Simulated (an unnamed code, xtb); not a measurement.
One start, two levels: C2H8F2Si2, drawn as FC[Si@@H](F)C[SiH3].

```xyz
14

F      0.8244     1.6322     1.4177
Si     0.6490     1.0593    -0.1589
C     -1.0708     1.4455    -0.7792
C      0.9695    -0.7833    -0.2054
F     -1.2285     0.9332    -2.0524
Si    -0.1661    -1.6749     0.9814
H      1.6269     1.7309    -1.0271
H     -1.8232     0.9926    -0.1019
H     -1.2142     2.5452    -0.8034
H      0.7994    -1.1620    -1.2340
H      2.0223    -0.9761     0.0862
H      0.0241    -1.1445     2.3396
H      0.1517    -3.1102     0.9695
H     -1.5645    -1.4878     0.5681
```
Charge 0, spin multiplicity 1.

With GFN2-xTB in xtb 6.7.1 the first stationary point (minimum) lies 22.87 kJ/mol below the start; the intended bonds are there; point group C1.

Q: What does PBE0/def2-TZVP, restricted as run in the unnamed code give from the same start?

A: The same connectivity: the first stationary point (minimum) lies 19.40 kJ/mol below the start; the intended bonds are there; point group C1.
Bond lengths (Å): F1–Si2 1.606, Si2–C3 1.889, Si2–C4 1.852, Si2–H7 1.484, C3–F5 1.396, C3–H8 1.095, C3–H9 1.095, C4–Si6 1.878, C4–H10 1.097, C4–H11 1.095, Si6–H12 1.485, Si6–H13 1.487, Si6–H14 1.488; angles (°): F1–Si2–C3 106.3, F1–Si2–C4 110.3, F1–Si2–H7 107.2, C3–Si2–C4 110.9, C3–Si2–H7 109.9, C4–Si2–H7 112.0, Si2–C3–F5 108.4, Si2–C3–H8 112.1, Si2–C3–H9 112.1, F5–C3–H8 108.2, F5–C3–H9 108.2, H8–C3–H9 107.8, Si2–C4–Si6 116.2, Si2–C4–H10 106.7 (the first ones only). PBE0: Another start of this set ends 225.4 kJ/mol lower at this level (C[Si](C)(F)[SiH2]F; Cs). Bonds are judged by distance (1.2 times the sum of covalent radii, 1.32 for bridging hydrogen, 1.5 where pieces are held stiffly; atoms across a flat four-ring of two O, N, S or halogen bridges, and doubly bridged s-block atoms, are not joined).
